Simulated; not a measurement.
Reactions of BBrH₃NS, SMILES `NB(S)Br`.

Computed with an electronic-structure code on PBE0-D4/def2-TZVP structures; ΔE is electronic, products minus reactants. CBS: MP2 limit from def2 TZ/QZ plus the TZ coupled-cluster correction, frozen cores. This one scheme is used for every species. DFT in def2-TZVPP. B3LYP here is the variant with VWN-RPA as its local correlation; programs differ in this. For Br, Ga, Ge outer-core shells are correlated without core-valence functions, which leaves a few kJ/mol of doubt a bond. Scalar relativity is left out up to krypton. One conformer a species, not always the lowest.

```json
{"reaction": "`NB(S)Br` + `F[SiH2][GeH3]` → `NBBr` + `F[SiH](S)[GeH3]`", "MP2/CBS(def2) (kJ/mol)": "-16", "B3LYP-D4 (kJ/mol)": "-17", "CCSD(T)/CBS(def2) (kJ/mol)": "-17"}
{"reaction": "`NB(S)Br` + `NC(=S)CF` → `NB(N)Br` + `FCC(=S)S`", "MP2/CBS(def2) (kJ/mol)": "7", "B3LYP-D4 (kJ/mol)": "11", "CCSD(T)/CBS(def2) (kJ/mol)": "9"}
{"reaction": "`NB(S)Br` + NH₃ → `NB(N)S` + HBr", "MP2/CBS(def2) (kJ/mol)": "7", "B3LYP-D4 (kJ/mol)": "-5", "CCSD(T)/CBS(def2) (kJ/mol)": "1"}
{"reaction": "`NB(S)Br` + `C[O][Ga]([Br])[O][SiH3]` → `NB(Br)Br` + `C[O][Ga]([SH])[O][SiH3]`", "MP2/CBS(def2) (kJ/mol)": "21", "B3LYP-D4 (kJ/mol)": "24", "CCSD(T)/CBS(def2) (kJ/mol)": "22"}
{"reaction": "`NB(S)Br` + H–F → `NB(F)Br` + H₂S", "MP2/CBS(def2) (kJ/mol)": "-56", "B3LYP-D4 (kJ/mol)": "-76", "CCSD(T)/CBS(def2) (kJ/mol)": "-65"}
{"reaction": "`NB(S)Br` + CH₃OH → `COB(N)Br` + H₂S", "MP2/CBS(def2) (kJ/mol)": "-56", "B3LYP-D4 (kJ/mol)": "-64", "CCSD(T)/CBS(def2) (kJ/mol)": "-61"}
{"reaction": "`NB(S)Br` + `CBCl` → `CB(N)S` + `ClBBr`", "MP2/CBS(def2) (kJ/mol)": "5", "B3LYP-D4 (kJ/mol)": "5", "CCSD(T)/CBS(def2) (kJ/mol)": "4"}
{"reaction": "`NB(S)Br` + `CC` → `CCB(S)Br` + NH₃", "MP2/CBS(def2) (kJ/mol)": "102", "B3LYP-D4 (kJ/mol)": "110", "CCSD(T)/CBS(def2) (kJ/mol)": "102"}
{"reaction": "`NB(S)Br` + CH₃OH → `COB(N)S` + HBr", "MP2/CBS(def2) (kJ/mol)": "-24", "B3LYP-D4 (kJ/mol)": "-37", "CCSD(T)/CBS(def2) (kJ/mol)": "-30"}
{"reaction": "`NB(S)Br` + H₂S → `SB(S)Br` + NH₃", "MP2/CBS(def2) (kJ/mol)": "37", "B3LYP-D4 (kJ/mol)": "46", "CCSD(T)/CBS(def2) (kJ/mol)": "42"}
```

Largest T1 diagnostic: 0.016, for `FCC(=S)S`.

Wall-clock times of runs on species here (2 to 13 atoms): PBE0-D4/def2-TZVPP single point (25 runs), 0.15 to 6 s each on 2 to 4 threads, plus one NVIDIA H100 GPU for 2 of the runs; B3LYP-D4/def2-TZVPP single point (25 runs), 0.25 to 8 s each on 2 to 4 threads, plus one NVIDIA H100 GPU for 2 of the runs; PBE0-D4/def2-TZVP relaxation (25 runs), 0.6 s to 2.3 min each on 2 to 4 threads, plus one NVIDIA H100 GPU for 3 of the runs; PBE0-D4/def2-TZVP vibrational analysis (20 runs), 1.2 s to 3.9 min each on 2 to 4 threads. They ran on various AMD EPYC, Arm Neoverse and Intel Xeon processors (where recorded). Some hosts and some GPUs were shared, so the times are rough. The program was a development build.
